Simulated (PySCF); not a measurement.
Species: C5H13N2 (doublet state).
Z-matrix (Å and degrees, GFN2-xTB geometry), rows numbered from 1:
```
C 
C   1  1.5383
C   2  1.4851  1  112.81
C   3  1.4861  2  119.94  1   107.33
N   4  1.4689  3  110.74  2   -50.07
C   3  1.4880  2  120.22  1   -67.42
N   6  1.4633  3  111.16  2  -144.29
H   1  1.0874  2  110.14  3   178.29
H   1  1.0875  2  110.74  3    58.07
H   1  1.0859  2  109.77  3   -62.04
H   2  1.0901  1  108.53  3   120.78
H   2  1.0973  1  107.71  3  -121.68
H   4  1.1005  3  110.10  2    66.49
H   4  1.0999  3  108.88  2  -175.59
H   5  1.0149  4  109.50  3   -64.66
H   5  1.0148  4  109.92  3   177.17
H   6  1.1042  3  109.13  2   -18.84
H   6  1.1033  3  110.69  2    98.59
H   7  1.0145  6  109.95  3    60.73
H   7  1.0144  6  110.27  3   179.73
```

The hyperfine couplings belong to this conformer and change with its torsions.

The species is `C(N)[C](CC)CN` [radical].

Method used: UKS B3LYP, pcH-1 on C H N, non-relativistic, mean-field spin-orbit, GIAO (PySCF). One conformer (not necessarily the lowest) at the GFN2-xTB geometry, without solvent, vibrations or thermal averaging. Couplings are sensitive to structure, and on GFN2-xTB geometries they can be far from those on DFT ones. The SCF solution wasn't tested for stability.

Task: What is the g tensor, term by term?

Result: 
```json
{"Δg (ppm)": "relativistic mass correction", "1": "-151", "2": "-151", "3": "-151"}
{"Δg (ppm)": "gauge correction", "1": "0", "2": "34", "3": "44"}
{"Δg (ppm)": "orbital Zeeman/spin–orbit", "1": "-75", "2": "456", "3": "512"}
{"Δg (ppm)": "total", "1": "-227", "2": "339", "3": "405"}
```

So g = 2.00209, 2.00266, 2.00272 and g_iso = 2.00249; the tensor is close to axial: the two nearest values differ by 10 % of g3 − g1. Axes: g2 points within 7° of the C2–C3 bond.

Task: What are the electron Larmor frequencies g μB B/h along the three axes at 330 mT?

Result: 9.2472, 9.2498, 9.2501 GHz for g1, g2 and g3, a range of 2.9 MHz.

Task: What effective moment and Curie constant follow for a powder?

Result: With the mean of g² = 4.0100 and S(S+1) = 0.75: μ_eff = √(⟨g²⟩S(S+1)) = 1.734 μB and χT = 0.12505·⟨g²⟩·S(S+1) = 0.376 cm³ K/mol (cgs; spin-Hamiltonian part alone).

Task: At 9.588 GHz, how far is the centre of the isotropic spectrum from where a free electron (g = 2.002319) resonates?

Result: B = hν/(g μB) with μB/h = 13.99624 MHz/mT gives 342.12 mT for the free electron and 342.09 mT at g_iso, 0.03 mT lower.

Task: In a frozen sample, at which fields do the three g values resonate at 9.5, 34, 94 and 263 GHz (hyperfine left aside), and which band first spreads them over more than twice a line width of 0.5 mT?

Result: 
```json
{"band": "X", "GHz": "9.5", "B(g3) mT": "338.92", "B(g2) mT": "338.93", "B(g1) mT": "339.02", "spread mT": "0.11"}
{"band": "Q", "GHz": "34.0", "B(g3) mT": "1212.96", "B(g2) mT": "1213.00", "B(g1) mT": "1213.34", "spread mT": "0.38"}
{"band": "W", "GHz": "94.0", "B(g3) mT": "3353.48", "B(g2) mT": "3353.59", "B(g1) mT": "3354.53", "spread mT": "1.06"}
{"band": "J", "GHz": "263.0", "B(g3) mT": "9382.60", "B(g2) mT": "9382.90", "B(g1) mT": "9385.56", "spread mT": "2.96"}
```

The spread grows in proportion to the frequency. W band is the first where it exceeds 1.0 mT.

The largest Mulliken spin populations are on C3 (+0.98), C6 (-0.08), C4 (-0.08) and C2 (-0.08). No atom but C3 exceeds +0.15. The positive populations add up to 1.24 and the negative ones to -0.24, together 2S = 1. The angles at C3 add up to 359.8°, so it is planar.

The HOMO–LUMO gaps are 5.79 eV among the α and 4.90 eV among the β orbitals.

The PySCF run behind this (20 atoms in its input) needed 82 s of wall time on one thread of Arm Neoverse V1, with a peak memory of 1.1 GiB. The host was shared with other jobs, which can slow a run.
